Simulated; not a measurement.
Nudged elastic band run: CH₇FN₂Sn

Input:

```yaml
crystal:
  periodic: [false, false, false]
  atoms:
    - { symbol: "N", position_ang: [-1.432065, 0.856988, 0.206654] }
    - { symbol: C, position_ang: [-0.472737, -0.201229, 0.301374] }
    - { symbol: "N", position_ang: [0.03117, -0.224087, 1.619007] }
    - { symbol: F, position_ang: [-1.18263, -1.382561, -0.037047] }
    - { symbol: Sn, position_ang: [1.204198, -0.150898, -1.16609] }
    - { symbol: H, position_ang: [-1.015336, 1.756634, 0.435978] }
    - { symbol: H, position_ang: [-1.866485, 0.901802, -0.712505] }
    - { symbol: H, position_ang: [-0.737241, -0.260228, 2.294369] }
    - { symbol: H, position_ang: [0.66908, -0.998809, 1.78324] }
    - { symbol: H, position_ang: [1.960544, 1.397511, -1.102167] }
    - { symbol: H, position_ang: [0.546273, -0.371405, -2.742147] }
    - { symbol: H, position_ang: [2.372231, -1.379018, -0.846567] }
basis:
  gaussian: { orbitals: def2-SVP }
hamiltonian:
  xc: b3lyp
  dispersion: d4
neb:
  order_check: false
  images: 5
  f_tol: 0.05
  max_iterations: 60
  final_atoms:
    - { symbol: "N", position_ang: [-1.43898429, 0.85052461, 0.20409479] }
    - { symbol: C, position_ang: [-0.47323502, -0.2012341, 0.30143303] }
    - { symbol: "N", position_ang: [0.0313794, -0.21711204, 1.61861371] }
    - { symbol: F, position_ang: [-1.17731046, -1.38782068, -0.03293435] }
    - { symbol: Sn, position_ang: [1.20488905, -0.15115182, -1.16473681] }
    - { symbol: H, position_ang: [-1.0293459, 1.75267497, 0.43635629] }
    - { symbol: H, position_ang: [-1.87090792, 0.89379123, -0.71635981] }
    - { symbol: H, position_ang: [0.67333304, -0.98794264, 1.78677331] }
    - { symbol: H, position_ang: [-0.73646674, -0.25397664, 2.29442269] }
    - { symbol: H, position_ang: [1.98403774, 1.38576561, -1.09401792] }
    - { symbol: H, position_ang: [0.54275315, -0.35097609, -2.74177999] }
    - { symbol: H, position_ang: [2.36685996, -1.38784242, -0.85776594] }
  initial_path:
    images:
      - { positions_ang: [[-1.432065, 0.856988, 0.206654], [-0.472737, -0.201229, 0.301374], [0.03117, -0.224087, 1.619007], [-1.18263, -1.382561, -0.037047], [1.204198, -0.150898, -1.16609], [-1.015336, 1.756634, 0.435978], [-1.866485, 0.901802, -0.712505], [-0.737241, -0.260228, 2.294369], [0.66908, -0.998809, 1.78324], [1.960544, 1.397511, -1.102167], [0.546273, -0.371405, -2.742147], [2.372231, -1.379018, -0.846567]] }
      - { positions_ang: [[-1.42932013, 0.86462066, 0.17232514], [-0.51659943, -0.20989851, 0.30423952], [-0.02349641, -0.21747514, 1.63494009], [-1.20304468, -1.38246337, 0.00570669], [1.15811732, -0.15901246, -1.13609139], [-0.97531019, 1.77514278, 0.35296148], [-1.83778822, 0.89961189, -0.77298788], [-0.61632855, -0.51868159, 2.24993561], [0.75618218, -0.72357791, 1.75455786], [1.96627552, 1.36601565, -0.99166204], [0.51388884, -0.31320652, -2.72169789], [2.28442574, -1.43637548, -0.8181282]] }
      - { positions_ang: [[-1.42657527, 0.87225332, 0.13799628], [-0.56046186, -0.21856803, 0.30710505], [-0.07816282, -0.21086329, 1.65087318], [-1.22345935, -1.38236575, 0.04846039], [1.11203665, -0.16712692, -1.10609278], [-0.93528437, 1.79365157, 0.26994495], [-1.80909144, 0.89742178, -0.83347075], [-0.4954161, -0.77713517, 2.20550222], [0.84328436, -0.44834681, 1.72587572], [1.97200705, 1.33452029, -0.88115708], [0.48150468, -0.25500805, -2.70124878], [2.19662049, -1.49373295, -0.7896894]] }
      - { positions_ang: [[-1.4238304, 0.87988598, 0.10366742], [-0.60432429, -0.22723754, 0.30997057], [-0.13282923, -0.20425143, 1.66680627], [-1.24387403, -1.38226812, 0.09121408], [1.06595597, -0.17524139, -1.07609417], [-0.89525856, 1.81216035, 0.18692843], [-1.78039466, 0.89523168, -0.89395363], [-0.37450365, -1.03558876, 2.16106883], [0.93038654, -0.17311572, 1.69719358], [1.97773857, 1.30302494, -0.77065213], [0.44912051, -0.19680957, -2.68079966], [2.10881523, -1.55109043, -0.76125059]] }
      - { positions_ang: [[-1.4288817, 0.87009886, 0.13714321], [-0.56062787, -0.21856973, 0.30712473], [-0.07809302, -0.2085383, 1.65074208], [-1.22168617, -1.38411898, 0.04983127], [1.11226699, -0.16721153, -1.10564172], [-0.93995434, 1.79233189, 0.27007105], [-1.81056575, 0.89475153, -0.83475569], [-0.02522475, -1.01970672, 2.03630366], [0.37476878, -0.20006936, 1.89626995], [1.97983829, 1.33060516, -0.87844072], [0.48033139, -0.24819841, -2.70112644], [2.19483014, -1.49667443, -0.79342238]] }
      - { positions_ang: [[-1.43393299, 0.86031173, 0.170619], [-0.51693145, -0.20990191, 0.30427888], [-0.02335681, -0.21282517, 1.6346779], [-1.19949832, -1.38596983, 0.00844846], [1.15857802, -0.15918167, -1.13518926], [-0.98465012, 1.77250343, 0.35321367], [-1.84073684, 0.89427138, -0.77555775], [0.32405414, -1.00382468, 1.91153848], [-0.18084898, -0.227023, 2.09534632], [1.98193802, 1.35818539, -0.98622932], [0.51154227, -0.29958725, -2.72145321], [2.28084505, -1.44225842, -0.82559416]] }
      - { positions_ang: [[-1.43898429, 0.85052461, 0.20409479], [-0.47323502, -0.2012341, 0.30143303], [0.0313794, -0.21711204, 1.61861371], [-1.17731046, -1.38782068, -0.03293435], [1.20488905, -0.15115182, -1.16473681], [-1.0293459, 1.75267497, 0.43635629], [-1.87090792, 0.89379123, -0.71635981], [0.67333304, -0.98794264, 1.78677331], [-0.73646674, -0.25397664, 2.29442269], [1.98403774, 1.38576561, -1.09401792], [0.54275315, -0.35097609, -2.74177999], [2.36685996, -1.38784242, -0.85776594]] }
```

Launched with:

```bash
$ dft run input.yaml --threads 2 --pin off --max-ram 3072MiB --backend cpu --events-out ev --progress --plain --runs-dir out
```

Output, in part (warnings, iteration lines, the closing report on the highest movable image, with atoms numbered from 0):

```
NEB end point (image 0): max|allowed force component| = 1.397e-2 eV/Å (the criterion of neb.relax_end_points is 1.000e-2)
NEB end point (image 6): max|allowed force component| = 8.399e-3 eV/Å (the criterion of neb.relax_end_points is 1.000e-2)
NEB iter   1: max|band force component| = 1.739e2 eV/Å  barrier→ = 27.8904 eV  barrier← = 27.8905 eV  Δτ_max = 0.1998 Å  (188 SCF iters)
NEB iter   2: max|band force component| = 4.795e1 eV/Å  barrier→ = 10.9976 eV  barrier← = 10.9976 eV  Δτ_max = 0.1966 Å  (151 SCF iters)
NEB iter   3: max|band force component| = 2.660e1 eV/Å  barrier→ = 5.5276 eV  barrier← = 5.5276 eV  Δτ_max = 0.1858 Å  (151 SCF iters)
NEB iter   4: max|band force component| = 1.591e1 eV/Å  barrier→ = 2.8695 eV  barrier← = 2.8696 eV  Δτ_max = 0.1894 Å  (149 SCF iters)
NEB iter   5: max|band force component| = 6.021e0 eV/Å  barrier→ = 1.0684 eV  barrier← = 1.0685 eV  Δτ_max = 0.1989 Å  (141 SCF iters)
NEB iter   6: max|band force component| = 3.960e0 eV/Å  barrier→ = 0.9214 eV  barrier← = 0.9215 eV  Δτ_max = 0.1987 Å  (142 SCF iters)
NEB iter   7: max|band force component| = 3.302e0 eV/Å  barrier→ = 0.5811 eV  barrier← = 0.5812 eV  Δτ_max = 0.2000 Å  (144 SCF iters)
NEB iter   8: max|band force component| = 2.417e0 eV/Å  barrier→ = 0.5718 eV  barrier← = 0.5719 eV  Δτ_max = 0.1990 Å  (143 SCF iters)
NEB iter   9: max|band force component| = 1.061e0 eV/Å  barrier→ = 0.4244 eV  barrier← = 0.4245 eV  Δτ_max = 0.2000 Å  (146 SCF iters)
NEB iter  10: max|band force component| = 7.231e-1 eV/Å  barrier→ = 0.4499 eV  barrier← = 0.4500 eV  Δτ_max = 0.1977 Å  (142 SCF iters)
NEB iter  11: max|band force component| = 4.188e-1 eV/Å  barrier→ = 0.3779 eV  barrier← = 0.3779 eV  CI = image 4  Δτ_max = 0.1983 Å  (141 SCF iters)
NEB iter  12: max|band force component| = 2.476e-1 eV/Å  barrier→ = 0.3790 eV  barrier← = 0.3791 eV  CI = image 4  Δτ_max = 0.1993 Å  (144 SCF iters)
NEB iter  13: max|band force component| = 5.157e-1 eV/Å  barrier→ = 0.3742 eV  barrier← = 0.3743 eV  CI = image 4  Δτ_max = 0.0997 Å  (141 SCF iters)
NEB iter  14: max|band force component| = 7.654e-1 eV/Å  barrier→ = 0.3707 eV  barrier← = 0.3708 eV  CI = image 4  Δτ_max = 0.0500 Å  (144 SCF iters)
NEB iter  15: max|band force component| = 5.785e-1 eV/Å  barrier→ = 0.3683 eV  barrier← = 0.3684 eV  CI = image 4  Δτ_max = 0.0502 Å  (143 SCF iters)
NEB iter  16: max|band force component| = 4.548e-1 eV/Å  barrier→ = 0.3670 eV  barrier← = 0.3671 eV  CI = image 4  Δτ_max = 0.0994 Å  (146 SCF iters)
NEB iter  17: max|band force component| = 6.312e-1 eV/Å  barrier→ = 0.3664 eV  barrier← = 0.3664 eV  CI = image 4  Δτ_max = 0.0498 Å  (142 SCF iters)
NEB iter  18: max|band force component| = 6.218e-1 eV/Å  barrier→ = 0.3659 eV  barrier← = 0.3660 eV  CI = image 4  Δτ_max = 0.0500 Å  (143 SCF iters)
NEB iter  19: max|band force component| = 4.719e-1 eV/Å  barrier→ = 0.3655 eV  barrier← = 0.3655 eV  CI = image 4  Δτ_max = 0.0499 Å  (144 SCF iters)
NEB iter  20: max|band force component| = 1.552e-1 eV/Å  barrier→ = 0.3649 eV  barrier← = 0.3650 eV  CI = image 4  Δτ_max = 0.0754 Å  (140 SCF iters)
NEB iter  21: max|band force component| = 8.426e-2 eV/Å  barrier→ = 0.3647 eV  barrier← = 0.3647 eV  CI = image 4  Δτ_max = 0.0406 Å  (133 SCF iters)
NEB iter  22: max|band force component| = 8.135e-2 eV/Å  barrier→ = 0.3645 eV  barrier← = 0.3646 eV  CI = image 4  Δτ_max = 0.0764 Å  (131 SCF iters)
NEB iter  23: max|band force component| = 1.288e-1 eV/Å  barrier→ = 0.3644 eV  barrier← = 0.3645 eV  CI = image 4  Δτ_max = 0.0303 Å  (131 SCF iters)
NEB iter  24: max|band force component| = 1.140e-1 eV/Å  barrier→ = 0.3643 eV  barrier← = 0.3644 eV  CI = image 4  Δτ_max = 0.0382 Å  (126 SCF iters)
NEB iter  25: max|band force component| = 6.293e-2 eV/Å  barrier→ = 0.3643 eV  barrier← = 0.3644 eV  CI = image 4  Δτ_max = 0.0150 Å  (125 SCF iters)
NEB iter  26: max|band force component| = 3.882e-2 eV/Å  barrier→ = 0.3643 eV  barrier← = 0.3643 eV  CI = image 4  Δτ_max = 0.0000 Å  (253 SCF iters)
Total energy: -12675.25349403 eV, -465.8069743101 hartree
Atom 0 at    -1.486595     0.850142     0.150076 Å, force    -0.005520    -0.002248    -0.000732 eV/Å
Atom 1 at    -0.600893    -0.261333     0.301293 Å, force     0.005728    -0.004015     0.002082 eV/Å
Atom 2 at    -0.219279    -0.375262     1.673807 Å, force    -0.008137    -0.002858     0.001847 eV/Å
Atom 3 at    -1.303989    -1.415799    -0.040980 Å, force    -0.001928     0.005598    -0.001781 eV/Å
Atom 4 at     1.127355    -0.275649    -1.147472 Å, force    -0.000080     0.000043    -0.000441 eV/Å
Atom 5 at    -1.134070     1.700304     0.583391 Å, force     0.001336     0.000363    -0.000064 eV/Å
Atom 6 at    -1.706259     1.041584    -0.824432 Å, force    -0.000232    -0.000121    -0.001244 eV/Å
Atom 7 at     0.492623    -1.086452     1.821476 Å, force     0.004111     0.001481     0.000645 eV/Å
Atom 8 at     0.100950     0.504122     2.072221 Å, force     0.004384     0.001243    -0.001000 eV/Å
Atom 9 at     2.093421     1.126508    -0.832509 Å, force     0.000360    -0.000409    -0.000089 eV/Å
Atom 10 at     0.588721    -0.194808    -2.785557 Å, force    -0.000131     0.000812     0.000116 eV/Å
Atom 11 at     2.125016    -1.668655    -0.937215 Å, force     0.000109     0.000112     0.000660 eV/Å
Dipole moment:     0.308576     0.481751     0.131162 e Å
```

The run converged. The profile has 2 maxima (images 2, 4) with wells between them (image 3): this band takes more than one step, which may be the mechanism or a detour left from its start path. A vibrational analysis at the climbing image gives one clearly imaginary mode, 265i cm⁻¹: a first-order saddle point.

Final band (atoms are numbered from 1 in the order of the input):

| image | path coordinate (Å) | energy (eV) | dihedral Sn5–C2–N3–H8 (°) |
| --- | --- | --- | --- |
| 0 | 0.00 | 0.00 | -179 |
| 1 | 1.28 | 0.07 | -163 |
| 2 | 2.57 | 0.15 | -116 |
| 3 | 3.85 | 0.00 | -57 |
| 4 | 5.13 | 0.36 | -44 |
| 5 | 5.88 | 0.16 | -76 |
| 6 | 6.64 | 0.00 | -56 |

Time of the run: 4.9 min on 2 threads of Intel(R) Xeon(R) 6975P-C (Granite Rapids), with other jobs on the host, peak memory 0.34 GiB.
